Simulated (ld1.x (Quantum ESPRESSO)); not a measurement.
**manganese (Mn): PAW pseudisation with PBE, scalar-relativistic reference atom.**

* Element: Mn (Z = 25)
* Generator: ld1.x (Quantum ESPRESSO) 7.5
* Type: PAW
* Functional: PBE
* Relativity: scalar-relativistic
* Frozen core: [Ne]
* Valence charge: 15
* Reference configuration: 3s2 3p6 3d5 4s2 4p0
* Partial waves: 3s (bound): rcut 1.15, rcutus 1.25 bohr; 4s (bound): rcut 1.15, rcutus 1.25 bohr; 3p (bound): rcut 1.65, rcutus 1.80 bohr; 4p (bound, empty): rcut 1.65, rcutus 1.80 bohr; 3d (bound): rcut 1.00, rcutus 1.15 bohr; 3d channel at 0.4 Ry: rcut 1.00, rcutus 1.15 bohr
* Local potential: all-electron potential smoothed inside 1.35 bohr (lloc = -1)
* Core correction: Bessel-smoothed model core inside 0.55 bohr
* Augmentation charge: PSQ, inside the norm-conserving radii

Calculated quality:

| Property | Result |
| --- | --- |
| Configuration tests | test run stopped at test 3 of 7 (negative rho) |
| Lowest eigenvalue of the overlap operator | -2.30 (p channel); it is negative, so in a basis up to 400 Ry S is not positive definite and the file is unfit for use |
| Density cutoff estimated by the generator | 513 Ry |

The ghost test of this file was not conclusive. Its overlap operator is not positive definite in a basis up to 400 Ry (lowest eigenvalue s -0.16, p -2.30), so the file is unfit for use: the generalised eigenproblem breaks down once the basis is large enough, and its test numbers describe a broken file.

Generation and tests took about 1.7 s on one core of a shared server CPU.
